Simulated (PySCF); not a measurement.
This PySCF input asks for the NMR shieldings of SMILES [CH](=C)[Ge@@H]([CH3])[S]C(C)=S, C5H10GeS2; the geometry comes from GFN2-xTB.

```python
import basis_set_exchange as bse
import numpy as np
from pyscf import gto, dft
from pyscf.prop import nmr

atoms = """
C    -1.719028   -1.955349   -0.052962
C    -1.220032   -1.255435   -1.057133
Ge   -0.762036    0.651606   -0.900766
C    -2.276148    1.780334   -0.297866
S     0.747987    0.946544    0.781539
C     2.041546   -0.028842    0.179115
C     3.254588   -0.065513    1.041863
S     1.964347   -0.835749   -1.240508
H    -1.909473   -1.507750    0.911710
H    -1.956199   -3.004762   -0.140692
H    -1.018075   -1.725892   -2.008230
H    -0.128597    1.209632   -2.161564
H    -2.739934    1.351313    0.586171
H    -1.941478    2.784933   -0.055114
H    -3.027501    1.845372   -1.078850
H     3.774122    0.892107    0.980702
H     3.927739   -0.852580    0.710541
H     2.979413   -0.223653    2.083750
"""
names = dict.fromkeys(["C", "Ge", "S", "H"], "pcSseg-1")
basis = {el: gto.basis.parse(bse.get_basis(n, elements=[el], fmt="nwchem")) for el, n in names.items()}
mol = gto.M(atom=atoms, basis=basis, charge=0, verbose=0)
mf = dft.RKS(mol, xc="PBE0")
mf.grids.level = 2
mf.grids.alignment = dft.numint.BLKSIZE   # the property module wants whole blocks of grid points
mf.conv_tol = 1e-9
mf.kernel()

calc = nmr.RKS(mf)   # GIAO
C = mf.mo_coeff
Co = C[:, mf.mo_occ > 0]
resp = mf.gen_response(singlet=True, hermi=2)
def vind(x):   # induced exchange potential for any number of trial vectors
    d = np.einsum("pi,xij,qj->xpq", C, 2 * x.reshape(-1, C.shape[1], Co.shape[1]), Co, optimize=True)
    return np.einsum("xpq,pi,qj->xij", resp(d - d.transpose(0, 2, 1)), C, Co, optimize=True).ravel()
mo1, _ = nmr.rhf.solve_mo1(calc, with_cphf=vind)
sigma = calc.kernel(mo1)
for i, s in enumerate(sigma):   # ppm
    print("%2d %-2s %9.2f" % (i, mol.atom_pure_symbol(i), np.trace(s) / 3))
```

Problem. Give the expected output.

Solution. 
```
 0 C      50.93
 1 C      39.68
 2 Ge   1385.23
 3 C     188.38
 4 S     220.15
 5 C     -68.93
 6 C     144.07
 7 S    -327.12
 8 H      25.67
 9 H      25.50
10 H      24.73
11 H      26.22
12 H      30.98
13 H      31.20
14 H      31.35
15 H      28.50
16 H      28.54
17 H      28.61
```

These numbers come from an equivalent density-fitted implementation of the same equations, which agrees with the script to about 0.01 ppm for H and up to a few tenths of a ppm for heavy atoms, so last digits may differ.

Relativistic effects, spin–orbit coupling among them, are left out; they matter for Ge and for the light atoms bonded to it.

Size and cost of the density-fitted run: 224 basis functions, 2.1 min wall time on 1 thread of an Arm Neoverse N1, shared host; peak memory 1 GiB.
